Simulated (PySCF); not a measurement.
Structure problem from calculated spectra and properties.

Elements present: C, F and H. Monoisotopic mass: 130.0594 u.

- 13C NMR: chemical shifts (computed TMS as zero) by class: 159.4 (1 C), 154.3 (1 C), 115.2 (1 C), 83.8 (1 C), 81.6 (1 C), 49.0 (1 C), 27.3 (1 C) ppm [GIAO PBE0/pcSseg-1]
- Rotational structure: rotational constants A, B, C: 1.959, 1.465, 0.998 GHz [GFN2-xTB]
- UV, strongest line: among the 8 lowest singlet transitions: S4 at 7.18 eV (173 nm, f = 0.208) [TDDFT wB97X-D/def2-SVPD]
- Dipole: 2.10 D [wB97X-D/def2-SVPD]
- Triplet: lowest triplet excitation (Tamm–Dancoff): 4.42 eV [TDA wB97X-D/def2-SVPD]
- 1H NMR: chemical shifts (computed TMS as zero) by class: 5.39 (1 H), 5.12 (1 H), 5.09 (1 H), 4.90 (1 H), 4.87 (1 H), 1.72 (3 H) ppm [GIAO PBE0/pcSseg-1]
- UV, first state: lowest singlet excitation: 6.48 eV (191 nm, f = 0.070) [TDDFT wB97X-D/def2-SVPD]
- NMR, other nuclei: isotropic shieldings of nuclei other than C and H, by class: 312 (1 F), 425 (1 F) ppm [GIAO PBE0/pcSseg-1]

Electronic properties: PySCF, gas phase, density fitting. Levels stand in brackets. Geometry: GFN2-xTB, one conformer, isolated molecule. NMR classes are plain means over equivalent atoms (diastereotopic ones count apart unless rotation or inversion swaps them), as if these changed places fast.

Task: Which formula fits the mass and the elements?

Result: C7H8F2 (calculated 130.0594). No other formula that holds each of these elements comes within 0.0003 u with a fitting electron parity and a possible valence count.

Task: Give a SMILES that accounts for the data.

Result: Numbering: `[CH2:1]=[C:2]([CH3:3])[C@:4]1([CH2:5][F:6])[CH:7]=[C:8]1[F:9]`. Its formula, C7H8F2, gives 3 degrees of unsaturation: 1 ring and 2 π bonds in the structure found. 7 carbons fall into 7 classes; from least to most shielded: vinylic C–F carbon [C8] (159.4 ppm), fully substituted alkene carbon [C2] (154.3 ppm), terminal =CH2 carbon [C1] (115.2 ppm), sp3 C–F carbon [C5] (83.8 ppm), alkene CH carbon [C7] (81.6 ppm), allylic carbon [C4] (49.0 ppm), allylic carbon [C3] (27.3 ppm). Hydrogen classes from least to most shielded: 1 H on a terminal =CH2 carbon, C1 (5.39 ppm), 1 H on an alkene CH carbon, C7 (5.12 ppm), 1 H on an sp3 C–F carbon, C5 (5.09 ppm), 1 H on an sp3 C–F carbon, C5 (4.90 ppm), 1 H on a terminal =CH2 carbon, C1 (4.87 ppm), 3 H on an allylic carbon, C3 (1.72 ppm). The other shieldings belong to: 312 ppm, vinyl fluorine [F9]; 425 ppm, alkyl fluorine [F6]. The optimised geometry has point group C1 and is an asymmetric top. Structure: `C=C(C)[C@]1(CF)C=C1F`. Computed isomers that give other values at the same levels: `C=C1C=C(F)C[C@@H](F)C1` (13C chemical shifts (computed TMS as zero) by class: 171.2 (1 C), 144.6 (1 C), 119.4 (1 C), 115.6 (1 C), 91.5 (1 C), 41.3 (1 C), 38.0 (1 C) ppm); `C#CCC(=C)CC(F)F` (13C chemical shifts (computed TMS as zero) by class: 149.0 (1 C), 124.9 (1 C), 123.8 (1 C), 87.8 (1 C), 76.9 (1 C), 50.6 (1 C), 27.1 (1 C) ppm); `CC1=CC(F)=CC[C@@H]1F` (13C chemical shifts (computed TMS as zero) by class: 166.8 (1 C), 143.9 (1 C), 128.2 (1 C), 105.2 (1 C), 89.0 (1 C), 33.7 (1 C), 24.7 (1 C) ppm). The assignments are read from this structure; whether some other isomer fits the data as well wasn't checked. The mirror image fits equally.

The values belong to the conformer `[CH2:1]=[C:2]([CH3:3])[C@:4]1([CH2:5][F:6])[CH:7]=[C:8]1[F:9]`: C1–C2–C4–C5 -3°, C2–C4–C5–F6 -178°.

Wall-clock times with 17 atoms in the input: PBE0/pcSseg-1 NMR shielding (4 runs), 34 to 60 s each; TDDFT wB97X-D/def2-SVPD, 83 s. They ran on one thread of various Arm Neoverse processors. This isn't a like-for-like benchmark. The hosts were shared with other jobs, which can slow a run.
